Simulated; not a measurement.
The numbers below are computed, except where a source is named.
The bohrium ion Bh2+, configuration [Rn] 5f14 6d4 7s1 (the NIST ground configuration).

Level of theory: scalar-relativistic Kohn-Sham, PBE, spin-polarised, spherical densities, finite nucleus; open shells are filled with parallel spins first (spin-orbit coupling, left out, can overturn this in heavy ions); Fermi nuclear charge, rms radius 5.97 fm (estimated from 0.836 A^(1/3) + 0.57 fm) (a radial shooting solver on a logarithmic mesh with Libxc functionals).

Energy parts (eV):
total: -1128699.54
kinetic: 1439530.15
electron-nucleus: -2957525.04
Hartree: 406296.07
exchange-correlation: -17000.72

Orbitals (lengths in bohr, moments of r in powers of bohr; <r^-3> diverges for s and p1/2; r(90%) holds 90 % of the orbital's charge):
\begin{tabular}{lrrrrr}
orbital & occ. & eigenvalue (eV) & <r^-3> & <r^2> & r(90%) \\ \hline
1s up & 1 & -169882.7 & - & 0.0001649 & 0.0202 \\
1s down & 1 & -169882.6 & - & 0.0001649 & 0.0202 \\
2s up & 1 & -33835.40 & - & 0.002412 & 0.0707 \\
2s down & 1 & -33835.29 & - & 0.002412 & 0.0707 \\
2p up & 3 & -26229.39 & 93240 & 0.002397 & 0.0725 \\
2p down & 3 & -26229.29 & 93240 & 0.002397 & 0.0725 \\
3s up & 1 & -8958.471 & - & 0.01559 & 0.172 \\
3s down & 1 & -8958.433 & - & 0.01559 & 0.172 \\
3p up & 3 & -6913.763 & 24050 & 0.01808 & 0.187 \\
3p down & 3 & -6913.724 & 24050 & 0.01808 & 0.187 \\
3d up & 5 & -5546.946 & 2257 & 0.01533 & 0.177 \\
3d down & 5 & -5546.871 & 2257 & 0.01533 & 0.177 \\
4s up & 1 & -2499.015 & - & 0.06995 & 0.356 \\
4s down & 1 & -2498.923 & - & 0.06995 & 0.356 \\
4p up & 3 & -1835.874 & 6832 & 0.08629 & 0.397 \\
4p down & 3 & -1835.789 & 6832 & 0.08629 & 0.397 \\
4d up & 5 & -1315.063 & 600.5 & 0.09306 & 0.419 \\
4d down & 5 & -1314.962 & 600.5 & 0.09306 & 0.419 \\
4f up & 7 & -813.0312 & 140.4 & 0.08546 & 0.415 \\
4f down & 7 & -812.9358 & 140.4 & 0.08546 & 0.415 \\
5s up & 1 & -626.4857 & - & 0.2757 & 0.698 \\
5s down & 1 & -626.2677 & - & 0.2757 & 0.698 \\
5p up & 3 & -409.1801 & 1872 & 0.3641 & 0.807 \\
5p down & 3 & -408.9920 & 1871 & 0.3641 & 0.807 \\
5d up & 5 & -224.2804 & 142.0 & 0.4777 & 0.938 \\
5d down & 5 & -224.0892 & 142.1 & 0.4771 & 0.937 \\
5f up & 7 & -55.0076 & 21.44 & 0.8185 & 1.28 \\
5f down & 7 & -54.4841 & 21.69 & 0.8019 & 1.27 \\
6s up & 1 & -116.5031 & - & 1.240 & 1.49 \\
6s down & 1 & -115.4494 & - & 1.224 & 1.48 \\
6p up & 3 & -63.0610 & 319.5 & 1.985 & 1.91 \\
6p down & 3 & -60.9385 & 331.9 & 1.938 & 1.88 \\
6d up & 4 & -22.7812 & 12.62 & 4.404 & 2.93 \\
6d down & 0 & -19.5558 & 13.15 & 4.403 & 2.94 \\
7s up & 1 & -23.8885 & - & 7.199 & 3.62 \\
7s down & 0 & -20.6618 & - & 7.391 & 3.67 \\
\end{tabular}

The highest occupied level is 6d up at -22.781 eV. The electron density at the nucleus is 2.567e+07 e/bohr^3 (large components only). Spin moment in Bohr magnetons: 5. For comparison, the ionisation energy in NIST's Atomic Spectra Database is 26.7 eV (semi-empirical). In exact Kohn-Sham theory the highest level is minus the ionisation energy, but local and semilocal functionals leave it too shallow, through self-interaction and a potential that decays too fast; potentials with the right tail come closer. Summed over all electrons, <r^2> = 61.00 bohr^2, which gives a Langevin (diamagnetic) susceptibility term of -48.3 x 10^-6 cm^3/mol. The spin density at the nucleus is 1031 e/bohr^3 (1s 3, 2s -6, 3s 3, 4s 4, 5s 2, 6s -134, 7s 1159). The density falls to 0.001 e/bohr^3 at r = 4.00 bohr.

The run behind this took 0.39 s on one thread (processor not recorded).
